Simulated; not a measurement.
Reactions of C2H7GaSe, SMILES `C[CH2][GaH][SeH]`.

Isolated molecules relaxed with PBE0-D4/def2-TZVP; ΔE leaves out vibrations. CCSD(T)/CBS is the MP2 limit (def2-TZVPP, def2-QZVPP) plus CCSD(T) − MP2 in def2-TZVPP, frozen cores. This one scheme is used for every species. Elements past krypton have def2 core potentials. For Ga, In, Se, Te outer-core shells are correlated without core-valence functions, which leaves a few kJ/mol of doubt a bond. Scalar relativity is left out up to krypton. One conformer a species, not always the lowest. Close contacts that the SMILES don't draw, and that count in the energies: Se···Al 2.70 Å in `[AlH2][CH2][SiH2][SeH]`.

(1) Order these by ΔE at CCSD(T)/CBS, lowest first. (Estimate.)
A. `C[CH2][GaH][SeH]` + `O=CO` → `CCOC=O` + `[GaH2][SeH]`
B. `C[CH2][GaH][SeH]` + `NB(F)[SiH3]` → `FB([SiH3])[SeH]` + `C[CH2][GaH][NH2]`
C. `C[CH2][GaH][SeH]` + `[NH2][InH2]` → `[SeH][InH2]` + `C[CH2][GaH][NH2]`
D. `C[CH2][GaH][SeH]` + `NCN` → `[NH2][GaH][SeH]` + `CCCN`
E. `C[CH2][GaH][SeH]` + `[Cl][GaH2]` → `[GaH2][SeH]` + `C[CH2][GaH][Cl]`
F. `C[CH2][GaH][SeH]` + `C[SiH2][CH2][AlH2]` → `[AlH2][CH2][SiH2][SeH]` + `C[CH2][GaH][CH3]`
G. `C[CH2][GaH][SeH]` + `CC(C)[TeH]` → `C[CH2][GaH][CH3]` + `CC([SeH])[TeH]`

Largest T1 diagnostic: 0.016, for `O=CO`.

## Answers

(1) D (-81.2 kJ/mol), C (-33.3 kJ/mol), E (-0.9 kJ/mol), F (+30.3 kJ/mol), A (+60.5 kJ/mol), B (+124.6 kJ/mol), G (+139.0 kJ/mol).

Wall-clock times of runs on species here (4 to 13 atoms): PBE0-D4/def2-TZVPP single point (19 runs), 0.6 to 8.5 s each; PBE0-D4/def2-TZVP vibrational analysis (15 runs), 6 s to 4.3 min each. They ran on 2 to 4 threads of various AMD EPYC, Arm Neoverse and Intel Xeon processors (where recorded). Some hosts were shared, so the times are rough. The program was a development build.
